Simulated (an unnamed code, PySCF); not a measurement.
Reaction 5 R1 → P1, each structure at its B3LYP-D3(BJ)/def2-TZVP stationary point, reached from a drawn start (curvature not checked).
R1: H2O (SMILES O), charge 0, multiplicity 1.
P1, H10O5 (SMILES O.O.O.O.O) (charge 0, multiplicity 1):
```xyz
15

O      1.777     0.076    -0.350
H      1.131     0.746    -0.625
H      1.500    -0.696    -0.878
O     -0.882     0.982    -1.078
H     -1.374     1.728    -1.433
H     -1.232     0.813    -0.165
O      0.067    -1.502    -1.955
H     -0.453    -0.683    -1.849
H      0.141    -1.658    -2.901
H     -2.133    -0.328     1.600
O     -1.580     0.445     1.453
H     -0.701     0.226     1.850
H      1.351    -0.176     1.315
O      0.916    -0.231     2.201
H      1.473     0.259     2.813
```

P less R. No zero-point or thermal terms. One arrangement of each flexible species, with no search for the lowest. No counterpoise correction.

Frozen-core correlation throughout. CBS: X⁻³ extrapolation of the correlation energy, Hartree–Fock from the larger set.

Run with the unnamed code (Gaussian basis) for Hartree–Fock, density functionals and correlated methods; PySCF for the D3/D4 terms. No computed number here is a measurement.

PBE/def2-TZVPPD gives -36.04 kcal/mol for the reaction energy.

**Question.** Predict the shift from PBE, with its sign, for: PBE-D3(BJ)/def2-TZVPPD, r2SCAN/def2-TZVPPD, PBE0/def2-TZVPPD, wB97M-V/def2-TZVPPD, B2PLYP/def2-TZVPPD, MP2/CBS(aug-cc-pVTZ, aug-cc-pVQZ), MP2/CBS(aug-cc-pVTZ, aug-cc-pVQZ) + ΔCCSD(T)/aug-cc-pVDZ.

**Answer.** PBE-D3(BJ)/def2-TZVPPD -3.31; r2SCAN/def2-TZVPPD -1.37; PBE0/def2-TZVPPD 1.22; wB97M-V/def2-TZVPPD 0.70; B2PLYP/def2-TZVPPD 2.64; MP2/CBS(aug-cc-pVTZ, aug-cc-pVQZ) 0.60; MP2/CBS(aug-cc-pVTZ, aug-cc-pVQZ) + ΔCCSD(T)/aug-cc-pVDZ 0.77 kcal/mol. 5 of 7 lie above PBE; the widest gap is to PBE-D3(BJ)/def2-TZVPPD.

The unnamed code is a first-principles code.
